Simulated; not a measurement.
Task: Name a neutral molecule of C, F, N, Ti and H with HOMO energy (PBE/def2-TZVPP) between -5.40 and -5.10 eV and HOMO–LUMO gap (ωB97M-V/def2-TZVPP) between 9.95 and 10.25 eV (PBE0-D4/def2-TZVP geometry).

Result: `C[NH][Ti]([F])([NH]C)[NH]C` (-5.23 eV, 10.09 eV). Other molecules can fit too; these were computed, each in one conformer that needn't be the lowest.

Wall-clock time of a run on this molecule: PBE0-D4/def2-TZVP relaxation, 14 s. It ran on one NVIDIA H100 GPU, with 4 threads of AMD EPYC 7R13. Shared host and GPU; development build.
